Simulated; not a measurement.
The numbers below are computed, except where a source is named.
Mean orbital radii <r> (bohr) of the neptunium ion Np2+, [Rn] 5f5, at several levels of relativity; Dirac values are averaged over j with weights 2j + 1. Spin-unpolarised spherical Kohn-Sham, PBE, point nucleus unless stated (finite: rms radius 5.7436 fm), a radial shooting solver on a logarithmic mesh with Libxc functionals. A level marked "c x" has the speed of light scaled by that factor and shares open shells by 2j + 1; other Dirac levels either fill j = l - 1/2 first or share by 2j + 1.

| shell | non-rel. | scalar-rel., finite nucleus | Dirac, 2j+1 shares | Dirac, 2j+1 shares, finite nucleus | change of magnitude, last against first (%) |
|---|---|---|---|---|---|
| 4s | 0.3605 | 0.3148 | 0.3143 | 0.3146 | -12.74 |
| 4p | 0.3597 | 0.3394 | 0.3371 | 0.3371 | -6.30 |
| 4d | 0.3556 | 0.3520 | 0.3522 | 0.3522 | -0.95 |
| 4f | 0.3417 | 0.3473 | 0.3479 | 0.3479 | +1.82 |
| 5s | 0.7435 | 0.6533 | 0.6536 | 0.6541 | -12.03 |
| 5p | 0.7751 | 0.7361 | 0.7324 | 0.7324 | -5.51 |
| 5d | 0.8622 | 0.8640 | 0.8658 | 0.8657 | +0.41 |
| 6s | 1.681 | 1.451 | 1.452 | 1.454 | -13.51 |
| 6p | 1.894 | 1.798 | 1.789 | 1.789 | -5.52 |
| 5f | 1.297 | 1.455 | 1.465 | 1.465 | +12.96 |
| 6d (empty) | 2.726 | 2.822 | 2.831 | 2.831 | +3.86 |
| 7s (empty) | 3.995 | 3.548 | 3.552 | 3.555 | -11.00 |

Timing: 4 timed runs behind this took 0.18 to 0.26 s of wall time each, on one thread of Intel Xeon Platinum 8488C. The hosts were shared with other jobs.
